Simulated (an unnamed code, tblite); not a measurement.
Cost and result up the ladder for Ru(C6H6)Cl2(py) (C₁₁H₁₁Cl₂NRu) (26 atoms). The state is a singlet with charge 0. Geometry: PBE-D4/def2-SVP.

```xyz
26

Ru   -1.1307   -0.3130    0.2966
C     0.2197   -0.1297    1.9688
C    -0.7176    0.9550    2.0502
C    -2.1116    0.6551    1.9689
C    -2.5794   -0.6989    1.8947
C    -1.6194   -1.7576    1.8379
C    -0.2146   -1.4941    1.9161
H     1.2965    0.0939    1.8949
H    -0.3705    1.9983    2.0539
H    -2.8328    1.4790    1.8625
H    -3.6473   -0.9099    1.7485
H    -1.9623   -2.7821    1.6307
H     0.5131   -2.3120    1.8162
Cl   -2.3842    1.1581   -1.0999
Cl   -1.5543   -2.0603   -1.2686
N     0.4742    0.1747   -0.9742
C     1.3003   -0.7922   -1.4357
C     2.4291   -0.4910   -2.2053
C     2.7080    0.8473   -2.5160
C     1.8340    1.8398   -2.0512
C     0.7230    1.4673   -1.2871
H     0.9974   -1.8237   -1.2008
H     3.0718   -1.3090   -2.5610
H     3.5893    1.1122   -3.1199
H     1.9967    2.9022   -2.2828
H    -0.0285    2.1907   -0.9374
```

The unnamed code on 2 threads of AMD EPYC 7R13 on a shared host and a share (18 GiB) of an NVIDIA H100 80GB HBM3; xTB runs through tblite. Times are rough, summed over both states, and most runs start from the orbitals of an earlier one. RPA@PBE/def2-TZVP serves as the yardstick here, not as an exact answer. The other state is a triplet at its own geometry, which has other bonds, so the gap mixes isomer and spin.

In the def2 sets Ru takes a core potential; there is no spin–orbit coupling. The xTB rows come from tblite. LC-ωPBE has ω = 0.4 bohr⁻¹. B3LYP takes the VWN-RPA correlation. Correlated methods freeze 22 core orbitals; core or outer-core shells of Ru are correlated, in sets that lack core-valence functions. Single mean-field runs in def2-TZVP are fitted with def2-universal-jkfit.

Run but left out: HF/def2-TZVP, MP2/def2-TZVP (singlet: restricted singlet, unstable towards broken spin symmetry); B2PLYP/def2-TZVP (singlet: restricted singlet, unstable in another Hartree–Fock run and untested here).

Correlated methods converge slowly with the basis.

xTB has no spin-polarisation term.

```
                            level  functions  wall time  triplet − singlet (eV)  difference from RPA@PBE/def2-TZVP (eV)                                  remarks
                         GFN1-xTB         97          –                    0.98                                   -0.70                                        –
                         GFN2-xTB         86          –                    0.79                                   -0.89                                        –
                 PBE-D4/def2-TZVP        552      9.8 s                    1.44                                   -0.24                                        –
                PBE0-D4/def2-TZVP        552       12 s                    1.46                                   -0.22  restricted SCF unstable in HF (singlet)
                LC-ωPBE/def2-TZVP        552       14 s                    1.59                                   -0.09  restricted SCF unstable in HF (singlet)
 B3LYP-D4/def2-TZVP (with forces)        552       14 s                    1.23                                   -0.45  restricted SCF unstable in HF (singlet)
r2SCAN-D4/def2-TZVP (with forces)        552       17 s                    1.39                                   -0.29  restricted SCF unstable in HF (singlet)
                RPA@PBE/def2-TZVP        552       18 s                    1.68                                    0.00                                        –
```
